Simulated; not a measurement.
Isolated molecules relaxed with PBE0-D4/def2-TZVP; ΔE leaves out vibrations. CCSD(T)/CBS adds triple-zeta CCSD(T) − MP2 to the extrapolated MP2 energy (def2 sets, frozen cores). Functionals use def2-TZVPP. def2 core potentials past Kr. For Sn outer-core shells are correlated without core-valence functions, which leaves a few kJ/mol of doubt a bond. One conformer a species, not always the lowest.

Consider the formal exchange of groups at the Sn–H bond: `[OH][SnH]([F])[F]` + `C=C(C=N)OC` → `C[O][Sn]([OH])([F])[F]` + `C=CC=N`.

`[OH][SnH]([F])[F]`:

Cartesian coordinates in Å:
```
O 0.880 0.009 -1.270
Sn -0.291 0.279 0.239
F 0.710 -0.097 1.815
F -1.574 -1.127 0.225
H 1.284 -0.863 -1.296
H -1.009 1.799 0.287
```

`C=C(C=N)OC`:

Z-matrix (Å, degrees):
```
C
O 1 1.419
H 1 1.089 2 106.7
H 1 1.095 2 110.7 3 -119.0
H 1 1.095 2 111.5 3 119.4
C 2 1.366 1 113.9 3 -175.2
C 6 1.472 2 115.9 1 88.1
C 6 1.330 2 121.8 1 -94.7
N 7 1.265 6 125.9 2 4.5
H 7 1.093 6 115.4 2 -176.2
H 8 1.083 6 120.1 2 -177.5
H 8 1.083 6 121.3 2 1.3
H 9 1.024 7 109.3 6 0.6
```

`C[O][Sn]([OH])([F])[F]`:

Z-matrix (Å, degrees):
```
C
O 1 1.420
H 1 1.095 2 111.8
H 1 1.095 2 112.2 3 122.9
H 1 1.092 2 106.8 3 -118.4
Sn 2 1.920 1 120.8 3 -66.9
F 6 1.902 2 112.5 1 69.5
O 6 1.931 2 112.3 1 -52.1
F 6 1.890 2 106.9 1 -175.1
H 8 0.962 6 112.9 2 154.6
```

`C=CC=N`:

Z-matrix (Å, degrees):
```
C
C 1 1.328
H 1 1.083 2 121.5
H 1 1.086 2 121.5 3 -178.8
C 2 1.472 1 124.1 3 179.9
H 2 1.087 1 119.7 3 2.4
N 5 1.267 2 127.7 1 30.5
H 5 1.094 2 115.4 1 -149.8
H 7 1.023 5 110.4 2 1.9
```

```
             level  ΔE (eV)
           BLYP-D4    -0.49
            B97M-V    -0.42
            B2PLYP    -0.53
               PBE    -0.44
            revPBE    -0.51
            r2SCAN    -0.45
RPA@PBE/def2-TZVPP    -0.51
    MP2/def2-QZVPP    -0.61
```

Task: What does CCSD(T)/CBS give? (An estimate is asked.)

Result: Computed: -0.60 eV. The listed levels differ from it by 0.11, 0.18, 0.07, 0.16, 0.09, 0.15, 0.09, -0.01 eV.

Largest T1 diagnostic among the species: 0.015.

At CCSD(T), def2-SVP lies +0.23 eV from the extrapolated value and def2-TZVPP +0.08 eV. From BLYP to BHLYP (50 % exact exchange), in def2-TZVPP and without D4, ΔE moves by +0.07 eV.

CCSD(T)/CBS has its own doubt, a few kJ/mol and more with outer-core shells, so smaller differences from it don't rank the levels.

Wall-clock times of runs on species here (6 to 13 atoms): BLYP-D4/def2-TZVPP single point (4 runs), 1.6 to 3 s each on 2 to 4 threads; CCSD(T)/def2-SVP single point (4 runs), 3.2 to 12 s each on 2 to 4 threads, plus one NVIDIA H100 GPU for one of the runs; PBE0-D4/def2-TZVP relaxation (4 runs), 22 to 75 s each on 2 to 4 threads, plus one NVIDIA H100 GPU for one of the runs; PBE0-D4/def2-TZVP vibrational analysis (4 runs), 77 s to 3.8 min each on 2 to 4 threads, plus one NVIDIA H100 GPU for one of the runs. They ran on AMD EPYC 7R13 or Arm Neoverse V1 (where recorded). Some hosts and some GPUs were shared, so the times are rough. The program was a development build.
